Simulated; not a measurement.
A set of 12 reactions (ligand exchange), with CCSD(T)/CBS values in kJ/mol:

| reaction | ΔE |
| --- | --- |
| `[NH2][Sn][Cl]` + `[SiH3]N[SiH3]` → `[NH2][Sn][N]([SiH3])[SiH3]` + HCl | 78.6 |
| `N[SiH](Cl)Cl` + `N[SiH3]` → `[SiH3]N[SiH](Cl)Cl` + NH₃ | -13.9 |
| `C#C[O][SbH2]` + `N[SiH](O)F` → `N[SiH](F)[O][SbH2]` + `C#CO` | 6.6 |
| `[SiH3]BCBr` + `[CH3][Al]([OH])[SiH3]` → `[CH3][Al]([SiH3])[O][SiH3]` + `BCBr` | -118.4 |
| `CCB(N)S` + HBr → `CCB(S)Br` + NH₃ | 26.1 |
| `[NH2][Al]([SH])[SH]` + `O[SiH3]` → `[SiH3][O][Al]([SH])[SH]` + NH₃ | -72.0 |
| `OCCC[SiH3]` + `[OH][SbH2]` → `[SiH3][O][SbH2]` + `CCCO` | -108.1 |
| `F[SiH2]N([SiH3])[SiH3]` + `OC(O)O` → `OC(O)O[SiH3]` + `F[SiH2]N[SiH3]` | -31.2 |
| `O[SiH](O)[SiH](Cl)Cl` + `N[SiH2]F` → `O[SiH](O)N[SiH2]F` + `Cl[SiH2]Cl` | -89.8 |
| `F[SiH2]N([SiH3])[SiH3]` + `N=C(N)S` → `N=C(S)N[SiH2]F` + `[SiH3]N[SiH3]` | 10.5 |
| `BCBN` + `[SH][GaH][Cl]` → `B[S][GaH][Cl]` + `CBN` | -71.1 |
| `BC1[SiH2][Se]1` + `OCO` → `BOCO` + `C1[SiH2][Se]1` | -97.3 |

Calculated with an electronic-structure code (gas phase, PBE0-D4/def2-TZVP geometries, no zero-point term in ΔE). CCSD(T)/CBS is the MP2 limit (def2-TZVPP, def2-QZVPP) plus CCSD(T) − MP2 in def2-TZVPP, frozen cores. This one scheme is used for every species. DFT in def2-TZVPP. B3LYP here is the variant with VWN-RPA as its local correlation; programs differ in this. Elements past krypton have def2 core potentials. For Br, Ga, Sb, Se, Sn outer-core shells are correlated without core-valence functions, which leaves a few kJ/mol of doubt a bond. Scalar relativity is left out up to krypton. Each species was taken in one conformer, which may not be the lowest. Close contacts that the SMILES don't draw, and that count in the energies: Br···B 2.29 Å in `[SiH3]BCBr`; Br···B 2.32 Å in `BCBr`.

Q: Give the mean, mean absolute and largest difference (level minus CCSD(T)/CBS, kJ/mol) for: PBE0-D4, B3LYP-D4, ωB97X-V, ωB97M-V, PBE, PBE0, B3LYP, HF/def2-TZVPP, MP2/def2-TZVPP, SCS-MP2/def2-TZVPP, CCSD/def2-TZVPP, CCSD(T)/def2-TZVPP, HF/def2-QZVPP, HF/CBS(def2). (An estimate is asked.)

A: the program gave:
```
             level  mean  mean absolute  largest
           PBE0-D4   5.7            5.7     15.5
          B3LYP-D4   1.1            3.9      9.8
           ωB97X-V   2.3            3.4     11.7
           ωB97M-V   1.9            3.2     10.2
               PBE   8.2            8.8     24.0
              PBE0   6.3            6.5     19.6
             B3LYP   2.1            8.3     27.7
     HF/def2-TZVPP  -4.5           15.5     39.0
    MP2/def2-TZVPP  -1.9            2.7     -7.1
SCS-MP2/def2-TZVPP  -2.9            3.5    -11.4
   CCSD/def2-TZVPP  -1.0            2.9      6.3
CCSD(T)/def2-TZVPP  -0.7            1.5     -4.7
     HF/def2-QZVPP  -5.1           16.2     38.9
      HF/CBS(def2)  -5.2           16.3     38.9
```

The largest T1 diagnostic in the set is 0.016, for `[NH2][Sn][Cl]` (customary mark 0.02).

CCSD(T)/CBS is a level of theory with its own doubt, and the functionals carry their triple-zeta basis error, so these figures describe this set and don't rank the functionals.

Wall times of runs on species here (2 to 15 atoms): PBE0-D4/def2-TZVPP single point (44 runs), 0.2 to 14 s each on 2 to 4 threads, plus one NVIDIA H100 GPU for 3 of the runs; B97M-V/def2-TZVPP single point (36 runs), 0.7 to 16 s each on 2 to 4 threads; wB97M-V/def2-TZVPP single point (44 runs), 0.8 to 20 s each on 2 to 4 threads, plus one NVIDIA H100 GPU for 3 of the runs; CCSD(T)/def2-QZVPP single point (11 runs), 0.95 to 49 s each on 2 to 4 threads, plus one NVIDIA H100 GPU for 6 of the runs; PBE0-D4/def2-TZVP relaxation (44 runs), 0.65 s to 3.7 min each on 2 to 4 threads, plus one NVIDIA H100 GPU for 4 of the runs; PBE0-D4/def2-TZVP vibrational analysis (36 runs), 1.5 s to 3.9 min each on 2 to 4 threads, plus one NVIDIA H100 GPU for one of the runs. They ran on various AMD EPYC, Arm Neoverse and Intel Xeon processors (where recorded). Some hosts and some GPUs were shared with other jobs. The program was a development build.
